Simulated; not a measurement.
Nudged elastic band run: ClH5O4Si

Input:

```yaml
crystal:
  periodic: [false, false, false]
  atoms:
    - { symbol: Si, position_ang: [-0.279262, -0.28547, 0.0719] }
    - { symbol: Cl, position_ang: [-0.534716, -0.142332, 2.139856] }
    - { symbol: O, position_ang: [1.373314, -0.420763, -0.133039] }
    - { symbol: H, position_ang: [1.674223, -0.177611, -1.030969] }
    - { symbol: O, position_ang: [-0.814192, 1.019408, -0.790024] }
    - { symbol: H, position_ang: [-1.765224, 1.026106, -1.003467] }
    - { symbol: O, position_ang: [-1.145504, -1.606499, -0.453859] }
    - { symbol: H, position_ang: [-1.127769, -2.38998, 0.12608] }
    - { symbol: O, position_ang: [1.818444, 2.124276, 1.24105] }
    - { symbol: H, position_ang: [2.043288, 1.216983, 0.945095] }
    - { symbol: H, position_ang: [1.267296, 1.935082, 2.025777] }
basis:
  gaussian: { orbitals: def2-SVP }
hamiltonian:
  xc: blyp
  dispersion: d4
neb:
  order_check: false
  images: 5
  f_tol: 0.2
  max_iterations: 60
  final_atoms:
    - { symbol: Si, position_ang: [0.26772333, 0.30537597, -0.32490908] }
    - { symbol: Cl, position_ang: [-0.62501366, -0.07643882, 3.22833612] }
    - { symbol: O, position_ang: [1.43292121, -0.00431244, -1.47439718] }
    - { symbol: H, position_ang: [1.70821226, -0.93903132, -1.50781442] }
    - { symbol: O, position_ang: [-0.88302658, 1.36214586, -0.88030869] }
    - { symbol: H, position_ang: [-1.51549208, 0.98389264, -1.51797251] }
    - { symbol: O, position_ang: [-0.3237379, -1.15917772, 0.18908346] }
    - { symbol: H, position_ang: [-0.65547786, -1.15867227, 1.11495328] }
    - { symbol: O, position_ang: [0.96549674, 1.15753027, 0.96824995] }
    - { symbol: H, position_ang: [1.93799742, 1.22052485, 0.91910455] }
    - { symbol: H, position_ang: [0.20029514, 0.60736298, 2.42407453] }
  initial_path:
    images:
      - { positions_ang: [[-0.279262, -0.28547, 0.0719], [-0.534716, -0.142332, 2.139856], [1.373314, -0.420763, -0.133039], [1.674223, -0.177611, -1.030969], [-0.814192, 1.019408, -0.790024], [-1.765224, 1.026106, -1.003467], [-1.145504, -1.606499, -0.453859], [-1.127769, -2.38998, 0.12608], [1.818444, 2.124276, 1.24105], [2.043288, 1.216983, 0.945095], [1.267296, 1.935082, 2.025777]] }
      - { positions_ang: [[-0.18429651, -0.19379526, 0.04907121], [-0.35920023, -0.08058385, 2.25417104], [1.44642038, -0.27783242, -0.27125502], [1.7587641, -0.43177117, -0.90136115], [-0.81234085, 1.1238077, -0.72320308], [-1.76368002, 1.04362799, -0.939595], [-1.01571964, -1.54034919, -0.47933536], [-1.15386128, -2.21518474, 0.16723492], [1.54908755, 1.94562797, 1.02705152], [1.95885479, 1.24524195, 1.02129712], [1.08586971, 1.68041102, 1.93432379]] }
      - { positions_ang: [[-0.08933102, -0.10212052, 0.02624242], [-0.18368447, -0.0188357, 2.36848609], [1.51952675, -0.13490184, -0.40947103], [1.8433052, -0.68593134, -0.7717533], [-0.81048971, 1.22820741, -0.65638216], [-1.76213604, 1.06114998, -0.875723], [-0.88593529, -1.47419937, -0.50481173], [-1.17995356, -2.04038949, 0.20838983], [1.27973111, 1.76697994, 0.81305304], [1.87442158, 1.2735009, 1.09749925], [0.90444343, 1.42574003, 1.84287058]] }
      - { positions_ang: [[0.00563448, -0.01044578, 0.00341364], [-0.0081687, 0.04291245, 2.48280113], [1.59263313, 0.00802874, -0.54768705], [1.9278463, -0.9400915, -0.64214545], [-0.80863856, 1.33260711, -0.58956124], [-1.76059205, 1.07867197, -0.811851], [-0.75615093, -1.40804956, -0.53028809], [-1.20604584, -1.86559423, 0.24954475], [1.01037466, 1.58833191, 0.59905456], [1.78998837, 1.30175985, 1.17370137], [0.72301714, 1.17106905, 1.75141737]] }
      - { positions_ang: [[0.09299743, 0.09482813, -0.10602727], [-0.21378369, 0.00312869, 2.7313128], [1.53939582, 0.00391501, -0.85659043], [1.85463495, -0.93973811, -0.93070177], [-0.83343457, 1.34245336, -0.68647706], [-1.67889206, 1.04707886, -1.04722484], [-0.61201326, -1.32509228, -0.29049757], [-1.02252318, -1.62995358, 0.53801426], [0.99541535, 1.44473136, 0.72211969], [1.83932472, 1.27468152, 1.08883576], [0.54877648, 0.98316703, 1.97563643]] }
      - { positions_ang: [[0.18036038, 0.20010205, -0.21546817], [-0.41939868, -0.03665506, 2.97982446], [1.48615852, -0.00019871, -1.16549381], [1.78142361, -0.93938472, -1.2192581], [-0.85823058, 1.35229961, -0.78339288], [-1.59719207, 1.01548575, -1.28259867], [-0.46787558, -1.242135, -0.05070705], [-0.83900052, -1.39431292, 0.82648377], [0.98045604, 1.30113082, 0.84518482], [1.88866107, 1.24760318, 1.00397016], [0.37453581, 0.795265, 2.19985548]] }
      - { positions_ang: [[0.26772333, 0.30537597, -0.32490908], [-0.62501366, -0.07643882, 3.22833612], [1.43292121, -0.00431244, -1.47439718], [1.70821226, -0.93903132, -1.50781442], [-0.88302658, 1.36214586, -0.88030869], [-1.51549208, 0.98389264, -1.51797251], [-0.3237379, -1.15917772, 0.18908346], [-0.65547786, -1.15867227, 1.11495328], [0.96549674, 1.15753027, 0.96824995], [1.93799742, 1.22052485, 0.91910455], [0.20029514, 0.60736298, 2.42407453]] }
```

Launched with:

```bash
$ dft run input.yaml --threads 4 --pin off --max-ram 5120MiB --backend cpu --events-out ev --progress --plain --runs-dir out
```

Output, in part (warnings, iteration lines, the closing report on the highest movable image, with atoms numbered from 0):

```
NEB end point (image 0): max|allowed force component| = 2.293e-2 eV/Å (the criterion of neb.relax_end_points is 4.000e-2)
NEB end point (image 6): max|allowed force component| = 2.288e-2 eV/Å (the criterion of neb.relax_end_points is 4.000e-2)
NEB iter   1: max|band force component| = 2.720e1 eV/Å  barrier→ = 5.3003 eV  barrier← = 5.5910 eV  Δτ_max = 0.2000 Å  (209 SCF iters)
NEB iter   2: max|band force component| = 3.482e0 eV/Å  barrier→ = 1.5560 eV  barrier← = 1.8467 eV  Δτ_max = 0.2000 Å  (167 SCF iters)
NEB iter   3: max|band force component| = 2.362e0 eV/Å  barrier→ = 0.7968 eV  barrier← = 1.0875 eV  Δτ_max = 0.2000 Å  (155 SCF iters)
NEB iter   4: max|band force component| = 3.938e0 eV/Å  barrier→ = 0.6524 eV  barrier← = 0.9432 eV  Δτ_max = 0.1025 Å  (152 SCF iters)
NEB iter   5: max|band force component| = 6.135e-1 eV/Å  barrier→ = 0.5965 eV  barrier← = 0.8873 eV  Δτ_max = 0.1469 Å  (145 SCF iters)
NEB iter   6: max|band force component| = 9.239e-1 eV/Å  barrier→ = 0.5911 eV  barrier← = 0.8818 eV  Δτ_max = 0.0756 Å  (141 SCF iters)
NEB iter   7: max|band force component| = 6.828e-1 eV/Å  barrier→ = 0.6151 eV  barrier← = 0.9058 eV  Δτ_max = 0.0754 Å  (145 SCF iters)
NEB iter   8: max|band force component| = 3.415e-1 eV/Å  barrier→ = 0.6249 eV  barrier← = 0.9156 eV  CI = image 4  Δτ_max = 0.1497 Å  (146 SCF iters)
NEB iter   9: max|band force component| = 3.796e-1 eV/Å  barrier→ = 0.6665 eV  barrier← = 0.9572 eV  CI = image 4  Δτ_max = 0.0751 Å  (151 SCF iters)
NEB iter  10: max|band force component| = 4.458e-1 eV/Å  barrier→ = 0.6281 eV  barrier← = 0.9188 eV  CI = image 4  Δτ_max = 0.0376 Å  (144 SCF iters)
NEB iter  11: max|band force component| = 2.846e-1 eV/Å  barrier→ = 0.6177 eV  barrier← = 0.9084 eV  CI = image 4  Δτ_max = 0.0748 Å  (142 SCF iters)
NEB iter  12: max|band force component| = 3.586e-1 eV/Å  barrier→ = 0.6079 eV  barrier← = 0.8986 eV  CI = image 4  Δτ_max = 0.1501 Å  (144 SCF iters)
NEB iter  13: max|band force component| = 4.821e-1 eV/Å  barrier→ = 0.6196 eV  barrier← = 0.9103 eV  CI = image 4  Δτ_max = 0.0470 Å  (144 SCF iters)
NEB iter  14: max|band force component| = 1.172e-1 eV/Å  barrier→ = 0.6130 eV  barrier← = 0.9038 eV  CI = image 4  Δτ_max = 0.0000 Å  (292 SCF iters)
Total energy: -28660.22554736 eV, -1053.2438622670 hartree
Atom 0 at     0.163189     0.194443    -0.062940 Å, force     0.007126     0.073827     0.053852 eV/Å
Atom 1 at    -0.612586    -0.078864     2.568804 Å, force     0.028028     0.039177    -0.054566 eV/Å
Atom 2 at     1.633639    -0.034668    -0.846293 Å, force    -0.032417     0.000765    -0.059076 eV/Å
Atom 3 at     1.668139    -0.891532    -1.311958 Å, force     0.018289     0.008206     0.018989 eV/Å
Atom 4 at    -0.874910     1.312505    -0.718511 Å, force     0.035806    -0.047054    -0.017785 eV/Å
Atom 5 at    -1.665604     0.880033    -1.093802 Å, force    -0.019406     0.047201     0.013844 eV/Å
Atom 6 at    -0.511261    -1.333419    -0.133377 Å, force     0.049975    -0.022324     0.023600 eV/Å
Atom 7 at    -0.937776    -1.547783     0.723605 Å, force    -0.030553    -0.018155     0.020450 eV/Å
Atom 8 at     1.037956     1.431778     1.037811 Å, force    -0.118952    -0.035237     0.065093 eV/Å
Atom 9 at     2.002288     1.244844     1.009135 Å, force     0.039457    -0.021834     0.025424 eV/Å
Atom 10 at     0.606824     1.121862     1.965927 Å, force     0.022646    -0.024572    -0.089825 eV/Å
Dipole moment:     0.383594    -0.099768    -0.386902 e Å
```

The forces met the threshold. The threshold of 0.2 eV/Å is loose, so the images may lie well off the minimum-energy path. The order of the stationary point at the top wasn't checked. The orbitals stay closed-shell, which can raise the energy where a bond breaks towards radicals; this wasn't checked here.

Final band (atoms are numbered from 1 in the order of the input):

```json
{"image": "0", "path coordinate (Å)": "0.00", "energy (eV)": "0.00", "Si1–Cl2 (Å)": "2.09", "O9–H11 (Å)": "0.98", "Si1–O9 (Å)": "3.40"}
{"image": "1", "path coordinate (Å)": "0.85", "energy (eV)": "0.05", "Si1–Cl2 (Å)": "2.09", "O9–H11 (Å)": "0.98", "Si1–O9 (Å)": "3.11"}
{"image": "2", "path coordinate (Å)": "1.69", "energy (eV)": "0.08", "Si1–Cl2 (Å)": "2.13", "O9–H11 (Å)": "0.98", "Si1–O9 (Å)": "2.41"}
{"image": "3", "path coordinate (Å)": "2.54", "energy (eV)": "0.25", "Si1–Cl2 (Å)": "2.27", "O9–H11 (Å)": "0.99", "Si1–O9 (Å)": "2.05"}
{"image": "4", "path coordinate (Å)": "3.38", "energy (eV)": "0.61", "Si1–Cl2 (Å)": "2.76", "O9–H11 (Å)": "1.07", "Si1–O9 (Å)": "1.87"}
{"image": "5", "path coordinate (Å)": "4.24", "energy (eV)": "-0.04", "Si1–Cl2 (Å)": "3.29", "O9–H11 (Å)": "1.52", "Si1–O9 (Å)": "1.72"}
{"image": "6", "path coordinate (Å)": "5.11", "energy (eV)": "-0.29", "Si1–Cl2 (Å)": "3.68", "O9–H11 (Å)": "1.73", "Si1–O9 (Å)": "1.70"}
```

Run time: 81 s on 4 threads of Arm Neoverse V2, with other jobs on the host, peak memory 0.18 GiB.
